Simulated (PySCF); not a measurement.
Ligand series L-Cu-X. Gas-phase values, no solvent. One relaxed conformer stands for each flexible species; it need not be the lowest. Multiplicities are imposed; where one is given, others were not computed.

Calculation: TPSSh-D3(BJ)/def2-TZVP // TPSS-D3(BJ)/def2-SVP (PySCF 2.14.0). 

```json
[
 {"species": "L = CO, X = CH3 ([Cu(CO)(CH3)])", "charge on the central atom (meta-Löwdin) (e)": "0.53", "HOMO (eV)": "-6.03"},
 {"species": "L = NH3, X = F ([Cu(NH3)(F)])", "charge on the central atom (meta-Löwdin) (e)": "0.54", "HOMO (eV)": "-5.43"},
 {"species": "L = NH3, X = CH3", "charge on the central atom (meta-Löwdin) (e)": "0.31", "HOMO (eV)": "-4.74"},
 {"species": "L = NH3, X = OH", "charge on the central atom (meta-Löwdin) (e)": "0.47", "HOMO (eV)": "-4.70"},
 {"species": "L = H2O, X = CH3 ([Cu(H2O)(CH3)])", "charge on the central atom (meta-Löwdin) (e)": "0.32", "HOMO (eV)": "-4.97"},
 {"species": "L = H2O, X = H ([Cu(H2O)(H)])", "charge on the central atom (meta-Löwdin) (e)": "0.19", "HOMO (eV)": "-5.20"},
 {"species": "L = H2O, X = OH", "charge on the central atom (meta-Löwdin) (e)": "0.51", "HOMO (eV)": "-4.97"},
 {"species": "L = CNH, X = CH3", "charge on the central atom (meta-Löwdin) (e)": "0.50", "HOMO (eV)": "-5.36"}
]
```
